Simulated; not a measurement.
The numbers below are computed, except where a source is named.
Task: The mean radii <r> (bohr) of the occupied orbitals of an atom or ion are listed with their occupations. Code: a radial shooting solver on a logarithmic mesh with Libxc functionals. Model: scalar-relativistic Kohn-Sham, PBE, spin-polarised, spherical densities, point nucleus.

orbital  occ.      <r>
1s up       1  0.01299
1s down     1  0.01299
2s up       1  0.05451
2s down     1  0.05451
2p up       3  0.05132
2p down     3  0.05132
3s up       1   0.1408
3s down     1   0.1408
3p up       3   0.1459
3p down     3   0.1459
3d up       5   0.1329
3d down     5   0.1329
4s up       1   0.3038
4s down     1   0.3038
4p up       3   0.3288
4p down     3   0.3288
4d up       5   0.3406
4d down     5   0.3405
4f up       7   0.3339
4f down     7   0.3338
5s up       1   0.6265
5s down     1   0.6249
5p up       3   0.7077
5p down     3   0.7053
5d up       5   0.8257
5d down     5   0.8225
6s up       1    1.383
6s down     1    1.394
6p up       3    1.743
6p down     3    1.772
7s up       1    4.045
5f up       7    1.355
6d up       1    3.723

Name the element and its charge. Open shells, if any, are filled with parallel spins first.

Result: Z = 95, americium, charge 0: Am in [Rn] 5f7 6d1 7s1. The 1s radius gives Z: for a bare nucleus <r> = (2 gamma + 1)/(2Z) with gamma = sqrt(1 - (Z/c)^2), 0.01285 bohr for Z = 95, and screening makes it slightly larger (0.01299 here). The occupations add up to 95, and the charge is Z minus that.

Timing: the calculation behind this took 0.4 s of wall time on one thread (processor not recorded).
